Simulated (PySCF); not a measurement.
Work out the structure from these simulated measurements.

Formula: C7H5ClF4.

* Dipole: 0.86 D [PBE0/def2-SVPD]
* NMR, other nuclei: isotropic shieldings of nuclei other than C and H, by class: 238 (3 F), 274 (1 F), 521 (1 Cl) ppm [GIAO KT2/pcSseg-2]
* UV, first state: lowest singlet excitation: 5.81 eV (214 nm, f = 0.043) [TDDFT PBE0/def2-SVPD]
* Polarisability: 103.9 au [PBE0/def2-SVPD]
* Triplet: lowest triplet excitation (Tamm–Dancoff): 4.16 eV [TDA PBE0/def2-SVPD]
* UV, strongest line: among the 10 lowest singlet transitions: S8 at 7.11 eV (174 nm, f = 0.123) [TDDFT PBE0/def2-SVPD]
* Rotational structure: rotational constants A, B, C: 1.508, 0.331, 0.309 GHz [PBE0-D3(BJ)/def2-SVP]
* 1H NMR: chemical shifts (computed TMS as zero) by class: 6.26 (1 H), 5.60 (1 H), 5.22 (1 H), 3.22 (1 H), 3.18 (1 H) ppm [GIAO KT2/pcSseg-2]
* 13C NMR: chemical shifts (computed TMS as zero) by class: 141.0 (1 C), 133.3 (1 C), 113.6 (1 C), 108.1 (1 C), 82.1 (1 C), 81.9 (1 C), 29.4 (1 C) ppm [GIAO KT2/pcSseg-2]

The electronic properties come from PySCF, for the isolated species, density fitting. Levels stand in brackets. Geometry: PBE0-D3(BJ)/def2-SVP, one conformer, isolated molecule. NMR classes are plain means over equivalent atoms (diastereotopic ones count apart unless rotation or inversion swaps them), as if these changed places fast.

Question: Give a SMILES that accounts for the data.

Answer: Numbering: `[CH2:1]=[CH:2][C@:3]([F:4])([Cl:5])[C:6]#[C:7][CH2:8][C:9]([F:10])([F:11])[F:12]`. Its formula, C7H5ClF4, gives 3 degrees of unsaturation: 0 rings and 3 π bonds in the structure found. 7 carbons fall into 7 classes; from least to most shielded: alkene CH carbon [C2] (141.0 ppm), CF3 carbon [C9] (133.3 ppm), terminal =CH2 carbon [C1] (113.6 ppm), sp3 C–F carbon [C3] (108.1 ppm), alkyne carbon [C6] (82.1 ppm), alkyne carbon [C7] (81.9 ppm), propargylic carbon [C8] (29.4 ppm). Hydrogen classes from least to most shielded: 1 H on an alkene CH carbon, C2 (6.26 ppm), 1 H on a terminal =CH2 carbon, C1 (5.60 ppm), 1 H on a terminal =CH2 carbon, C1 (5.22 ppm), 1 H on a propargylic carbon, C8 (3.22 ppm), 1 H on a propargylic carbon, C8 (3.18 ppm). The other shieldings belong to: 238 ppm, fluorine of a CF3 group [F10/F11/F12]; 274 ppm, alkyl fluorine [F4]; 521 ppm, chlorine on a fluorinated carbon [Cl5]. The optimised geometry has point group C1 and is an asymmetric top. Structure: `C=C[C@](F)(Cl)C#CCC(F)(F)F`. Computed isomers that give other values at the same levels: `FC(F)=C(F)[C@@H]1C[C@]12C[C@@]2(F)Cl` (rotational constant A: 1.831 GHz; this holds for the one conformer computed). The assignments are read from this structure; whether some other isomer fits the data as well wasn't checked. The mirror image fits equally.

The values belong to the conformer `[CH2:1]=[CH:2][C@:3]([F:4])([Cl:5])[C:6]#[C:7][CH2:8][C:9]([F:10])([F:11])[F:12]`: C1–C2–C3–F4 -1°, C7–C8–C9–F10 -178°.

Wall time of the runs with 17 atoms in the input: TDDFT PBE0/def2-SVPD, 3 min on 2 threads; PBE0-D3(BJ)/def2-SVP geometry optimisation (2 runs), 4.7 min each on 1 to 2 threads; KT2/pcSseg-2 NMR shielding, 5.4 min on 2 threads. They ran on Intel Xeon at 2.5 GHz (where recorded). The times give a sense of scale, and aren't a controlled comparison. Some hosts were shared, so the times are rough.
